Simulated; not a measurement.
The thulium ion Tm3+, configuration [Xe] 4f11.75 6p0.25 (fractional occupations, a model configuration).

Calculated with a radial shooting solver on a logarithmic mesh with Libxc functionals: scalar-relativistic Kohn-Sham, exchange-only r2SCAN, spin-polarised, spherical densities, finite nucleus; open shells are filled with parallel spins first (spin-orbit coupling, left out, can overturn this in heavy ions); meta-GGA in the generalised Kohn-Sham scheme; Fermi nuclear charge, rms radius 5.2256 fm.

Energy parts (eV):
part                  energy
total             -369031.47
kinetic            401168.03
electron-nucleus  -904840.80
Hartree            142272.14
exchange            -7630.84

Orbitals (lengths in bohr, moments of r in powers of bohr; <r^-3> diverges for s and p1/2):
orbital  occ.  eigenvalue (eV)  <r^-3>   <1/r>      <r>       <r^4>
1s up       1        -59395.83       -   79.07  0.02001   8.090e-07
1s down     1        -59395.82       -   79.07  0.02001   8.090e-07
2s up       1        -10075.19       -   18.44  0.08486   0.0001250
2s down     1        -10075.18       -   18.44  0.08486   0.0001250
2p up       3        -8896.746   15130   16.97  0.07542  0.00009560
2p down     3        -8896.732   15130   16.97  0.07542  0.00009559
3s up       1        -2302.632       -   6.817   0.2207    0.004679
3s down     1        -2301.199       -   6.820   0.2206    0.004672
3p up       3        -1943.862    3290   6.350   0.2201    0.004967
3p down     3        -1942.425    3294   6.353   0.2200    0.004957
3d up       5        -1500.243   432.7   6.006   0.2000    0.003902
3d down     5        -1499.141   433.2   6.009   0.1998    0.003891
4s up       1        -489.2231       -   2.870   0.4975      0.1133
4s down     1        -486.1734       -   2.869   0.4976      0.1134
4p up       3        -370.4718   741.4   2.626   0.5275      0.1497
4p down     3        -367.4535   740.4   2.625   0.5276      0.1499
4d up       5        -211.8830   82.65   2.324   0.5695      0.2307
4d down     5        -208.8836   82.46   2.322   0.5700      0.2322
4f up       7         -38.3407   12.36   1.771   0.7331       1.272
4f down  4.75         -35.6052   12.16   1.754   0.7453       1.414
5s up       1         -87.0853       -   1.101    1.203       3.883
5s down     1         -85.7556       -   1.090    1.213       4.018
5p up       3         -58.3924   101.1  0.9344    1.393       7.325
5p down     3         -57.4875   98.05  0.9245    1.405       7.534
6p up    0.25         -17.9273   13.33  0.3429    3.639       302.6

The highest occupied level is 6p up at -17.927 eV. The electron density at the nucleus is 1.002e+06 e/bohr^3 (large components only). The spin density at the nucleus is 4.75 e/bohr^3 (1s -0.03, 2s -0.40, 3s -10.89, 4s 3.42, 5s 12.64). Spin moment in Bohr magnetons: 2.5.

The run behind this took 0.24 s of wall time on one thread (processor not recorded).
